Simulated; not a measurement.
Q: These are the eigenvalues of the occupied orbitals of an atom or ion with whole-number occupations (hartree). Calculated with a radial shooting solver on a logarithmic mesh with Libxc functionals: Dirac Kohn-Sham, PBE, spin-unpolarised, spherical densities, finite nucleus; Fermi nuclear charge, rms radius of each element as measured or else 0.836 A^(1/3) + 0.57 fm.

orbital  eigenvalue
1s1/2     -3425.001
2s1/2     -622.5607
2p1/2     -598.9687
2p3/2     -508.7050
3s1/2     -155.5758
3p1/2     -144.8330
3p3/2     -124.5481
3d3/2     -106.8942
3d5/2     -102.6091
4s1/2     -40.69426
4p1/2     -35.98591
4p3/2     -30.94572
4d3/2     -23.27234
4d5/2     -22.33016
4f5/2     -12.34516
4f7/2     -12.12343
5s1/2     -11.98298
5p1/2     -10.28253
5p3/2      -9.20832
5d3/2      -6.68489
5d5/2      -6.52243

Which element is it, and in what charge state? The configuration may be excited. Open shells, if any, fill j = l - 1/2 first.

A: Z = 84, polonium, charge +10: Po10+ in [Xe] 4f14 5d6. The list shows which subshells hold electrons but not how many an open one holds; the 1s level, -3425 hartree, gives Z - s = 82.8 by -(Z - s)^2/2, which with screening and relativity narrows Z to a few neighbours, and the depths of the outer levels then fix element, charge and occupations together.

Timing: the calculation behind this took 0.17 s on one thread (processor not recorded).
